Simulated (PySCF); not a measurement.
A GIAO shielding run with PySCF 2.14 (density fitting, non-relativistic, gas phase) on SMILES N#CC(C#N)[C@@H](Cl)C[SiH3], C5H7ClN2Si:

```
$ OMP_NUM_THREADS=1 python probes_run.py task.json out

{"job": {"kind": "nmr", "xc": "PBE0", "basis": "pcSseg-1"}, "charge": 0, "multiplicity": 1}
N      2.416684     2.057093    -0.915510
C      2.096418     0.997240    -0.638762
C      1.665873    -0.343053    -0.291921
C      2.116221    -0.645753     1.053890
N      2.463746    -0.875564     2.115987
C      0.127129    -0.443467    -0.403441
Cl    -0.327950    -2.163063    -0.153204
C     -0.604001     0.437473     0.584823
Si    -2.497878     0.166330     0.554558
H      2.138447    -1.054283    -0.983410
H     -0.166604    -0.201485    -1.428853
H     -0.223466     0.248805     1.590456
H     -0.368117     1.477095     0.346965
H     -2.905920     0.046009    -0.846049
H     -2.835021    -1.039541     1.303669
H     -3.103159     1.345108     1.169326
```

Hardware: 1 thread of an Intel Xeon, shared host. The job also computes population analyses, field gradients.

Question: How large is the calculation?

Answer: 82 electrons, 202 basis functions and 1083 auxiliary functions.

Question: How long does it take, and how much memory does it need?

Answer: 97 s of wall time, with 14 SCF cycles and 5 response iterations; peak memory 0.91 GiB. Times on a shared host scatter by some tens of per cent.
